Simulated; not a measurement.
Reaction (ligand exchange at the Si–O bond): `Cl[SiH2][O][GeH3]` + `CN[SiH2]Cl` → `CN([SiH2]Cl)[SiH2]Cl` + `[OH][GeH3]`

Gas-phase electronic energies from the program, PBE0-D4/def2-TZVP geometries. CCSD(T)/CBS adds triple-zeta CCSD(T) − MP2 to the extrapolated MP2 energy (def2 sets, frozen cores). For Ge outer-core shells are correlated without core-valence functions, which leaves a few kJ/mol of doubt a bond. Scalar relativity is left out up to krypton. Each species was taken in one conformer, which may not be the lowest.

```tsv
species	HF/def2-QZVPP energy (Eh)
`Cl[SiH2][O][GeH3]`	-2901.82675
`CN[SiH2]Cl`	-844.41046
`CN([SiH2]Cl)[SiH2]Cl`	-1593.55483
`[OH][GeH3]`	-2152.65251
```

**Question.** Work out ΔE.

**Answer.** ΔE = (-1593.55483) + (-2152.65251) − (-2901.82675) − (-844.41046) = 0.02987 Eh = +18.7 kcal/mol. CCSD(T)/CBS gives +13.3 kcal/mol.

Largest T1 diagnostic among the species: 0.011.

The D4 term adds −1.9 kcal/mol with B3LYP and −1.1 kcal/mol with PBE0; it sums over pairs of atoms, weighted by their polarisabilities, and B3LYP, whose exchange is more repulsive, gets the larger term. In def2-TZVPP, CCSD(T) changes the Hartree–Fock value by −5.3 kcal/mol (the triples alone add −0.8 kcal/mol) and MP2 changes it by −5.8 kcal/mol.

B3LYP here is the variant with VWN-RPA as its local correlation; programs differ in this.

Wall-clock times of runs on species here (6 to 13 atoms): PBE0-D4/def2-TZVPP single point (4 runs), 0.4 to 7.5 s each on 2 to 4 threads, plus one NVIDIA H100 GPU for one of the runs; PBE0-D4/def2-TZVP vibrational analysis (3 runs), 11 s to 7.6 min each on 2 to 4 threads. They ran on AMD EPYC 7R13 or Intel Xeon 6975P-C (where recorded). Some hosts and some GPUs were shared, and the program was a development build.
